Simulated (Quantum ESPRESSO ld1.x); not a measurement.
Fm IV, 97 electrons, occupied as [Hg] 5f11 6p5.75 7p0.25 (fractional occupations, a model configuration). Method: scalar-relativistic Kohn-Sham, LDA (Slater exchange, Perdew-Zunger correlation), spin-polarised, spherical densities, point nucleus; open shells are filled with parallel spins first; computed with ld1.x of Quantum ESPRESSO 7.5.

Normalised radial functions P(r) = r R(r), r in bohr:

```
   r/bohr * 5f up, o 7p up, + 7p down (the largest magnitude, 0.952, reaches the edge; | marks zero, & curves that meet)
0.0008111                             &
 0.001311                             &
 0.002101                             &
 0.003396                             &
 0.005488                             &
 0.008869                             *&
  0.01422                             * &
  0.02298                             * &
  0.03714                             |*&
  0.06001                            &| *
  0.09621                          &  |      *
   0.1555                             &             *
   0.2513                             |   &         *
   0.4061                        * &  |
    0.651  *                       &  |
    1.052  *                          |        &
      1.7               *             |  &
    2.748              &          *   |
    4.405               &             *
    7.119                          &  *
    11.51                             &
```

5f up: eigenvalue -37.483 eV, 1 radial node at r = 0.370 bohr, <r> = 1.05 bohr, 90 % of the charge inside 1.66 bohr. 7p up: eigenvalue -18.254 eV, 5 radial nodes at r = 0.0531, 0.150, 0.341, 0.741, 1.82 bohr, <r> = 3.66 bohr, 90 % of the charge inside 5.17 bohr. 7p down (empty): eigenvalue -17.731 eV, 5 radial nodes at r = 0.0531, 0.150, 0.341, 0.741, 1.83 bohr, <r> = 3.69 bohr, 90 % of the charge inside 5.23 bohr.

Timing: the calculation behind this took 1.2 s of wall time on one thread (processor not recorded).
